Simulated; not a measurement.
Computed with an electronic-structure code on PBE0-D4/def2-TZVP structures; ΔE is electronic, products minus reactants. CCSD(T)/CBS is the MP2 limit (def2-TZVPP, def2-QZVPP) plus CCSD(T) − MP2 in def2-TZVPP, frozen cores. Functionals use def2-TZVPP. One conformer a species, not always the lowest.

`C=C(F)[SiH2]S` + `[SiH3]O[SiH2][SiH3]` → `[SiH3][SiH2]O[SiH2]S` + `C=C(F)[SiH3]`  (redistribution)

| level | ΔE (kJ/mol) |
| --- | --- |
| r2SCAN-D4 | -13.7 |
| PBE0 | -11.9 |
| MP2/def2-TZVPP | -11.8 |
| MP2/CBS(def2) | -11.8 |

Question: What does CCSD(T)/CBS give? (Estimate.)

Answer: the program gave: -12.4 kJ/mol. The listed levels differ from it by -1.3, 0.5, 0.6, 0.6 kJ/mol.

Largest T1 diagnostic among the species: 0.013.

In def2-TZVPP, CCSD(T) changes the Hartree–Fock value by −4.9 kJ/mol (the triples alone add −0.9 kJ/mol) and MP2 changes it by −4.4 kJ/mol.

CCSD(T)/CBS has its own doubt, a few kJ/mol and more with outer-core shells, so smaller differences from it don't rank the levels.

Wall times of runs on species here: PBE0-D4/def2-TZVP vibrational analysis (3 runs), 54 s to 2.3 min each. They ran on 2 to 4 threads of AMD EPYC 9R45 or Arm Neoverse V2 (where recorded). Some shared hosts; development build.
